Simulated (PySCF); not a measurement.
**[Ce(NC)3]+ at several levels of theory**

Computed with PySCF 2.14.0 (density fitting, no spin-orbit coupling) at the geometry relaxed with PBE0:

```xyz
7
[Ce(NC)3]+ (singlet)
Ce    0.0000    0.0000   -0.7078
N     1.9730    0.0000    0.0847
C     3.0604    0.0000    0.6021
N    -0.9865    1.7086    0.0847
C    -1.5302    2.6503    0.6021
N    -0.9865   -1.7086    0.0847
C    -1.5302   -2.6504    0.6021
```

```
level                                                 basis    state  HOMO (eV)  gap (eV)  charge on Ce1 (e)  population of f-type functions on Ce1 (polarisation alone where 4f lies in the core)  dipole about the centre of mass (D)  largest force component (eV/Å)
 PBE0     Ce lcecp-2-SVP with ECP46, N def2-SVP, C def2-SVP  singlet          –         –               1.89                                                                                  0.13                                 6.03                            0.01
   HF                                              the same  singlet          –         –               2.32                                                                                  0.13                                 6.63                            2.34
 PBE0  Ce lcecp-2-TZVP with ECP46, N def2-TZVP, C def2-TZVP  singlet          –         –               1.97                                                                                  0.14                                 6.03                            0.91
```

In the lcecp rows the 4f levels are missing from HOMO and gap, and the state counts the valence alone.

Charges are Mulliken's, which hang on the basis. The relaxation used the grid (50, 194), these runs (75, 302) or, all-electron (x2c bases, spin-free X2C Hamiltonian), (99, 590).

Problem. What does wB97X with Ce lcecp-2-SVP with ECP46, N def2-SVP, C def2-SVP give here?

Solution. state singlet, charge on Ce1 (e) 1.94, population of f-type functions on Ce1 (polarisation alone where 4f lies in the core) 0.14, dipole about the centre of mass (D) 6.34, largest force component (eV/Å) 0.24. Time: 8.5 s on 2 threads of Arm Neoverse V1 (shared host), from an already converged density.
